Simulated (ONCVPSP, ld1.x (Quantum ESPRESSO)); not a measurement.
Hardness and transferability of assorted potentials

Generated with ld1.x 7.5 (TM, RRKJ, ultrasoft, PAW), atompaw 4.2 or ONCVPSP 4.0.1. The cutoff is in Ry: for ld1.x and atompaw files where the sum of valence levels is converged to 10 mRy in a Bessel basis, for ONCV files where the hardest occupied wave has 1 mHa per electron of residual kinetic energy. The error is the largest all-electron minus pseudo excitation energy over each file’s own test configurations (ionisations up to +4, promotions, holes and added fractions of an electron), all of which were solved. The labels leave out finer settings (local radius, basis sizes, second energies), which also bear on the numbers. Spin-polarised tests are not counted. The rows are a selection from randomly drawn settings: files with unsolved tests, undetermined cutoffs or missed reference levels are left out.

A true bound ghost makes a file unfit for plane-wave use even where its test errors are small: the radial tests pick states by their node count and pass the ghost by.

```csv
element,potential,cutoff (Ry),largest error (meV),bound ghosts
Ne,"ONCV, LDA (Perdew-Wang 92), scalar-relativistic, rc 0.72/1.40 (sp), local smoothed, core correction no, reference 2s2 2p4.5, qcut 11.5/8.2, projectors 2/1",139,+160,none
Te,"TM, PBE, scalar-relativistic, rc 1.70/2.25/1.10 (spd), local d, core correction no, reference 4d10 5s1.75 5p4.25",120,-309,"s, p"
Lu,"ONCV, BLYP, scalar-relativistic, rc 1.95/2.00/3.10/0.90 (spdf), local smoothed, core correction yes, reference 4f14 5s2 5p6 5d1 6s1 6p1, qcut 7.9/7.7/5.9/16.5, projectors 2/2/2/2",275,-93,s
Ir,"TM, PBE, fully relativistic, rc 2.50/2.55/1.30 (spd), local p, core correction yes, reference 5d7 6s1 6p0",40,-881,none
Pt,"ONCV, LDA (Perdew-Zunger), scalar-relativistic, rc 1.50/1.25/1.80 (spd), local smoothed, core correction no, reference 5s2 5p6 5d7, qcut 6.4/7.6/8.6, projectors 2/2/2",101,+16,none
Th,"ONCV, PBE, scalar-relativistic, rc 2.50/2.75/1.50/2.55 (spdf), local smoothed, core correction no, reference 5d10 6s2 6p6 6d2 7s1, qcut 5.7/5.1/12.8/4.9, projectors 2/3/2/2",88,-73,s
```

Problem. Fill in the row for Rh: ONCV, PBE, fully relativistic, rc 1.50/1.15/2.50 (spd), local smoothed, core correction no, reference 4s2 4p6 4d8 5s1, qcut 6/7.4/7.9, projectors 3/3/2.

Solution. cutoff 168 Ry, largest error +76 meV, bound ghosts: p3/2.

Problem. Fill in the row for Po: ONCV, PBE, fully relativistic, rc 1.90/2.40/1.90 (spd), local s, core correction yes, reference 5d10 6s2 6p4, qcut 3.3/3.2/8.9, projectors 0/3/3.

Solution. cutoff 54 Ry, largest error -101 meV, bound ghosts: none.

Run times: 8 timed runs behind this took 2.4 to 9.7 s of wall time each (median 6.2 s), on one thread (processor not recorded).
